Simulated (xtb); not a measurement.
Here is a job for xtb.
```
$ xtb mol.xyz --gfn 1 --etemp 10000 --json

# file mol.xyz
3

Se    -0.00212195     0.05573074    -0.00140146
H     -0.99156528    -0.98670710     0.01758038
H      1.06371165    -0.90813823     0.03006913
```

Task: Predict the total energy (a free energy at this electronic temperature) from xtb with GFN1-xTB.

Result: -4.4255 Eh

Task: Predict the HOMO-LUMO gap from GFN1-xTB.

Result: 6.02 eV

Task: What is the computed partial charges in atom order (GFN1-xTB)?

Result: Se1 -0.07, H2 0.03, H3 0.03

Task: What is the computed dipole moment (GFN1-xTB)?

Result: 0.46 D
